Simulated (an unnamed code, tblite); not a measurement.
Cost and result up the ladder for Al3O9H9, a hydroxylated oxide cluster (21 atoms). Charge 0, multiplicity 1. Geometry: r2SCAN-D4/def2-SVP.

```xyz
21

Al    1.812   -0.001    0.394
Al   -1.254    0.820    0.633
Al    0.061   -1.160   -1.395
O    -2.314    0.286    2.178
O     2.004    1.722    0.401
O     0.035   -0.335    0.232
O    -0.627    2.225    1.392
O     2.791   -0.825    1.530
O    -0.180   -2.854   -1.384
O    -2.590    0.655   -0.434
O    -0.854   -0.244   -2.550
O     1.869   -0.758   -1.312
H    -2.263    1.009    2.827
H    -3.235    0.214    1.871
H     2.794    2.115    0.786
H     0.301    2.412    1.157
H     2.738   -1.756    1.754
H    -0.815   -3.281   -1.963
H    -2.361    0.428   -1.351
H    -0.517    0.526   -3.016
H     2.605   -1.198   -1.749
```

The unnamed code on 2 threads of AMD EPYC 7R13 on a shared host and a share (18 GiB) of an NVIDIA H100 80GB HBM3; xTB runs through tblite on one thread. Times are rough, summed over both states, and most runs start from the orbitals of an earlier one. PBE0-D4/def2-TZVP serves as the yardstick here, not as an exact answer. The other state is a triplet.

The xTB rows come from tblite. Single mean-field runs in def2-TZVP are fitted with def2-universal-jkfit. HOMO above LUMO, or a gap near zero within one spin, warns that the state may not be the lowest or that an electron is smeared out.

xTB has no spin-polarisation term.

| level | functions | wall time |
| --- | --- | --- |
| GFN2-xTB | 72 | - |
| GFN1-xTB | 81 | - |
| PBE0-D4/def2-TZVP (with forces) | 444 | 10 s |
| PBE-D4/def2-TZVP | 444 | 11 s |

(1) Estimate what each level gives for the vertical triplet (eV).

## Answers

(1) 
```json
{"level": "GFN2-xTB", "vertical triplet (eV)": "6.39", "difference from PBE0-D4/def2-TZVP (eV)": "-0.26", "remarks": "–"}
{"level": "GFN1-xTB", "vertical triplet (eV)": "6.05", "difference from PBE0-D4/def2-TZVP (eV)": "-0.60", "remarks": "–"}
{"level": "PBE0-D4/def2-TZVP (with forces)", "vertical triplet (eV)": "6.65", "difference from PBE0-D4/def2-TZVP (eV)": "0.00", "remarks": "–"}
{"level": "PBE-D4/def2-TZVP", "vertical triplet (eV)": "5.40", "difference from PBE0-D4/def2-TZVP (eV)": "-1.25", "remarks": "gap within one spin near zero (triplet)"}
```
